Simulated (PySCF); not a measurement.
C2H4NO (SMILES CC([NH-])=O), charge -1, singlet, at a GFN2-xTB geometry.

PySCF was given this input:
```python
from pyscf import gto, scf, mp

mol = gto.M(
    atom='''
O     0.44102955    1.19748662    0.47680953
C     0.16163575    0.06201656    0.02088216
N     0.95199448   -0.88773121   -0.38661403
C    -1.33545762   -0.32173137   -0.09676049
H    -1.85084567    0.40012995   -0.73220856
H    -1.43095332   -1.31866720   -0.52101978
H    -1.79883849   -0.29696355    0.89081905
H     1.93137104   -0.59198498   -0.29049862
''',
    basis='3-21g',
    charge=-1,
    verbose=3,
)

mf = scf.RHF(mol)
mf.kernel()

pt = mp.MP2(mf, frozen=4)
pt.kernel()
print('E(MP2) = %.10f' % pt.e_tot)
```

Q: What does this run give for the SCF-reference Mulliken (on the basis functions themselves) charges in atom order, SCF-reference HOMO-LUMO gap, total energy?

A: 
* **SCF-reference Mulliken (on the basis functions themselves) charges in atom order**: O1 -0.81, C2 0.67, N3 -0.86, C4 -0.64, H5 0.15, H6 0.17, H7 0.15, H8 0.17
* **SCF-reference HOMO-LUMO gap**: 14.95 eV (the LUMO is unbound, at +0.466 Eh; its level, and so the gap, is set by the small basis without diffuse functions and isn't a property of the anion)
* **total energy**: -206.5839 Eh
